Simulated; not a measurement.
Calculated with an electronic-structure code (gas phase, PBE0-D4/def2-TZVP geometries, no zero-point term in ΔE). CCSD(T)/CBS adds triple-zeta CCSD(T) − MP2 to the extrapolated MP2 energy (def2 sets, frozen cores). DFT in def2-TZVPP. B3LYP here is the variant with VWN-RPA as its local correlation; programs differ in this. Each species was taken in one conformer, which may not be the lowest.

Consider the formal exchange of groups at the Si–C bond: `O=C1OC1[SiH3]` + `[SiH3]CS` → `[SiH3]C([SiH3])S` + `O=C1CO1`.

```tsv
level	ΔE (kcal/mol)	difference from CCSD(T)/CBS
PBE-D4	-2.0	0.1
r2SCAN-D4	-1.7	0.4
B3LYP-D4	-1.7	0.4
ωB97X-V	-1.9	0.2
B2PLYP	-0.9	1.2
PBE	-0.9	1.2
r2SCAN	-1.4	0.7
PBE0	-1.5	0.6
B3LYP	0.1	2.2
HF/def2-TZVPP	-0.2	1.9
SCS-MP2/def2-TZVPP	-2.2	-0.1
MP2/def2-QZVPP	-2.9	-0.8
SCS-MP2/def2-QZVPP	-2.1	0.0
HF/CBS(def2)	-0.2	1.9
MP2/CBS(def2)	-2.9	-0.8
CCSD/CBS(def2)	-1.9	0.2
CCSD(T)/CBS	-2.1	0
```

Largest T1 diagnostic among the species: 0.017.

In def2-TZVPP, CCSD(T) changes the Hartree–Fock value by −1.9 kcal/mol (the triples alone add −0.2 kcal/mol) and MP2 changes it by −2.6 kcal/mol. The D4 term adds −1.8 kcal/mol with B3LYP and −1.0 kcal/mol with PBE0; it sums over pairs of atoms, weighted by their polarisabilities, and B3LYP, whose exchange is more repulsive, gets the larger term.

CCSD(T)/CBS has its own doubt, a few kJ/mol and more with outer-core shells, so smaller differences from it don't rank the levels.

Wall-clock times of runs on species here (6 to 12 atoms): PBE-D4/def2-TZVPP single point (4 runs), 1.1 to 3.5 s each on 2 to 4 threads; PBE0-D4/def2-TZVP vibrational analysis (3 runs), 37 s to 3 min each on 2 threads. They ran on Arm Neoverse V1 or Intel Xeon at 2.6 GHz. The hosts were shared, so the times are rough. The program was a development build.
